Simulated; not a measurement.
Reaction (redistribution): `[NH]=[W](=[NH])([F])[F]` + `[CH3][GeH2][SH]` → `[CH3][W](=[NH])(=[NH])[F]` + `[F][GeH2][SH]`

Computed with an electronic-structure code on PBE0-D4/def2-TZVP structures; ΔE is electronic, products minus reactants. CCSD(T)/CBS is the MP2 limit (def2-TZVPP, def2-QZVPP) plus CCSD(T) − MP2 in def2-TZVPP, frozen cores. DFT in def2-TZVPP. def2 core potentials past Kr. For Ge, W outer-core shells are correlated without core-valence functions, which leaves a few kJ/mol of doubt a bond. Scalar relativity is left out up to krypton. Each species was taken in one conformer, which may not be the lowest.

`[NH]=[W](=[NH])([F])[F]`:

Z-matrix (Å, degrees):
```
W
N 1 1.739
F 1 1.868 2 108.0
N 1 1.739 2 110.1 3 117.7
F 1 1.868 2 108.0 3 -124.7
H 2 1.008 1 155.6 3 -117.7
H 4 1.008 1 155.6 2 -0.0
```

`[CH3][GeH2][SH]`:

Cartesian coordinates in Å:
```
C -1.222 -0.025 -0.671
Ge 0.604 -0.247 -0.039
S 0.752 0.992 1.810
H -1.375 -0.607 -1.581
H -1.417 1.026 -0.888
H -1.925 -0.367 0.089
H 1.630 0.253 -1.073
H 0.912 -1.717 0.305
H 2.039 0.692 2.049
```

`[CH3][W](=[NH])(=[NH])[F]`:

```xyz
10

C     1.041   -1.075   -0.101
W    -0.163    0.589    0.401
N    -0.181    1.524   -1.071
N    -1.715   -0.132    0.739
F     0.537    1.540    1.863
H     0.641   -1.632   -0.949
H     2.045   -0.724   -0.361
H     1.096   -1.749    0.759
H    -0.602    1.960   -1.877
H    -2.698   -0.302    0.598
```

`[F][GeH2][SH]`:

Cartesian coordinates in Å:
```
F -1.560 0.402 0.949
Ge -0.422 0.062 -0.324
S 1.610 0.539 0.368
H -0.591 -1.432 -0.619
H -0.763 1.010 -1.475
H 1.725 -0.581 1.101
```

```csv
level,ΔE (kJ/mol),difference from CCSD(T)/CBS
revPBE-D4,58.3,10.5
r2SCAN0-D4,54.8,7.0
CAM-B3LYP-D4,54.8,7.0
ωB97X-V,55.1,7.3
revPBE,57.9,10.1
CAM-B3LYP,55.4,7.6
HF/def2-SVP,50.0,2.2
CCSD/def2-SVP,44.7,-3.1
HF/def2-QZVPP,44.8,-3.0
HF/CBS(def2),44.5,-3.3
CCSD(T)/CBS,47.8,0
```

Largest T1 diagnostic among the species: 0.020, so the coupled-cluster value is less sure than usual.

Leaving LDA and LC-ωPBE aside and taking each functional with its dispersion term where it has one, the values, not all of them listed here, spread over 8.6 kJ/mol, from BHLYP-D4 to B97M-V. From r2SCAN to r2SCAN0 (25 % exact exchange), in def2-TZVPP and without D4, ΔE moves by −3.5 kJ/mol.

CCSD(T)/CBS has its own doubt, a few kJ/mol and more with outer-core shells, so smaller differences from it don't rank the levels.

Wall times of runs on species here (6 to 10 atoms): revPBE-D4/def2-TZVPP single point (4 runs), 1.1 to 2.4 s each; BHLYP-D4/def2-TZVPP single point (4 runs), 1.7 to 3.7 s each; B3LYP-D4/def2-TZVPP single point (4 runs), 2.2 to 5.5 s each; wB97X-V/def2-TZVPP single point (4 runs), 3.9 to 10 s each; PBE0-D4/def2-TZVP relaxation (4 runs), 12 to 29 s each; PBE0-D4/def2-TZVP vibrational analysis (4 runs), 48 s to 2.7 min each. They ran on 2 to 4 threads of AMD EPYC 7R13 or Arm Neoverse V1 (where recorded). Some hosts were shared with other jobs. The program was a development build.
